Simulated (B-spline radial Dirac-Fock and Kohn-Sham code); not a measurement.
# Diagram lines of Pa⁴⁶⁺

System: protactinium as Pa⁴⁶⁺ in the configuration [Kr] 4d9.

The computed values come from a radial atomic solver: Dirac-Fock (average of configuration) total-energy differences with a finite nucleus, the Breit interaction including its frequency dependence, and self-energy and vacuum-polarisation corrections. A line energy is the difference of two single-hole energies; the list is a selection of electric-dipole transitions between resolved j subshells. Correlation energy is missing from these numbers.

```csv
line,energy (keV),wavelength (Å)
K-N3,111.903,0.11080
K-N2,111.640,0.11106
K-M3,108.466,0.11431
K-M2,107.619,0.11521
K-L3,95.862,0.12934
K-L2,92.280,0.13436
L1-N3,20.425,0.60703
L1-N2,20.162,0.61495
L2-N1,19.197,0.64584
L1-M3,16.987,0.72986
L2-M4,16.741,0.74058
L1-M2,16.141,0.76815
```
